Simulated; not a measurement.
Q: Isoelectronic series with 7 electrons, each ion in its NIST ground configuration. Calculated with a radial shooting solver on a logarithmic mesh with Libxc functionals: scalar-relativistic Kohn-Sham, r2SCAN, spin-polarised, spherical densities, finite nucleus; open shells are filled with parallel spins first (spin-orbit coupling, left out, can overturn this in heavy ions); meta-GGA in the generalised Kohn-Sham scheme; Fermi nuclear charge, rms radius of each element as measured or else 0.836 A^(1/3) + 0.57 fm. Total energies (hartree) and orbital eigenvalues (Ry) (* marks an orbital that is empty in some or all of the ions):

ion,configuration,E (hartree),2p down*,2p up,2s down,2s up,1s down
N,[He] 2s2 2p3,-54.61627,-0.23115,-0.65344,-1.11852,-1.57148,-28.43968
Mg5+,[He] 2s2 2p3,-187.37734,-11.37891,-12.56576,-13.85231,-14.89098,-103.6376
Cl10+,[He] 2s2 2p3,-402.26725,-35.19638,-37.13793,-39.34084,-40.94148,-229.5131
Ti15+,[He] 2s2 2p3,-700.07514,-71.63696,-74.33375,-77.62647,-79.78864,-406.4647
Co20+,[He] 2s2 2p3,-1081.98062,-120.7732,-124.2270,-128.9158,-131.6445,-635.2336
Ge25+,[He] 2s2 2p3,-1549.53065,-182.7183,-186.9315,-193.5010,-196.8043,-916.8164
Rb30+,[He] 2s2 2p3,-2104.66702,-257.6179,-262.5934,-271.7589,-275.6473,-1252.477
Mo35+,[He] 2s2 2p3,-2749.76067,-345.6488,-351.3900,-364.1581,-368.6442,-1643.768
Ag40+,[He] 2s2 2p3,-3487.67108,-447.0185,-453.5294,-471.2711,-476.3699,-2092.575
La50+,[He] 2s2 2p3,-5256.2062,-690.7634,-698.8275,-732.5446,-738.9237,-3172.213
Sm55+,[He] 2s2 2p3,-6295.6506,-833.7153,-842.5640,-888.5319,-895.5842,-3808.942
Ho60+,[He] 2s2 2p3,-7445.8523,-991.1620,-1000.801,-1062.953,-1070.705,-4515.208
Hf65+,[He] 2s2 2p3,-8713.5361,-1163.481,-1173.917,-1257.249,-1265.730,-5295.570
Ir70+,[He] 2s2 2p3,-10106.8569,-1351.086,-1362.327,-1473.181,-1482.425,-6155.611
Pb75+,[He] 2s2 2p3,-11635.4459,-1554.436,-1566.489,-1712.873,-1722.919,-7101.929
Fr80+,[He] 2s2 2p3,-13310.8517,-1774.030,-1786.905,-1978.927,-1989.818,-8142.458
U85+,[He] 2s2 2p3,-15147.5664,-2010.415,-2024.122,-2274.623,-2286.409,-9287.255
Bk90+,[He] 2s2 2p3,-17164.5469,-2264.184,-2278.737,-2604.254,-2616.991,-10549.65
No95+,[He] 2s2 2p3,-19382.6691,-2535.987,-2551.404,-2972.861,-2986.610,-11944.01
Bh100+,[He] 2s2 2p3,-21830.9510,-2826.529,-2842.834,-3387.337,-3402.168,-13490.70

Estimate the row of Te45+ ([He] 2s2 2p3).

A: E (hartree) -4321.80117; 2p down* -561.9662; 2p up -569.2512; 2s down -593.7891; 2s up -599.5180; 1s down -2601.154.

Run times: 21 timed runs behind this took 0.06 to 0.09 s of wall time each (median 0.06 s), on one thread (processor not recorded).
